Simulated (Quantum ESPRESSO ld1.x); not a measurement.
Values are calculated unless marked as measured or tabulated.
The polonium ion Po79+, 5 electrons, occupied as 1s1 2s2 2p2 (not the ground configuration). Level of theory: scalar-relativistic Kohn-Sham, LDA (Slater exchange, VWN5 correlation), spin-polarised, spherical densities, point nucleus; open shells are filled with parallel spins first (ld1.x of Quantum ESPRESSO 7.5).

Unscreened Slater integrals over Kohn-Sham orbitals (eV). They are taken over the spin-up orbitals.

integral    value
F0(2p,2p)  438.20
F2(2p,2p)  207.41
F0(2p,2s)  409.90
G1(2p,2s)  234.58
F0(2p,1s)  596.43
G1(2p,1s)  118.33
F0(2s,2s)  392.65
F0(2s,1s)  559.11
G0(2s,1s)  60.455
F0(1s,1s)  1686.6

Derived for the open shells (J is the average intra-shell exchange parameter used in DFT+U). 2p: J = F2/5 = 41.48 eV.

Time and hardware: the calculation behind this took 1.3 s (wall time) on one thread (processor not recorded).
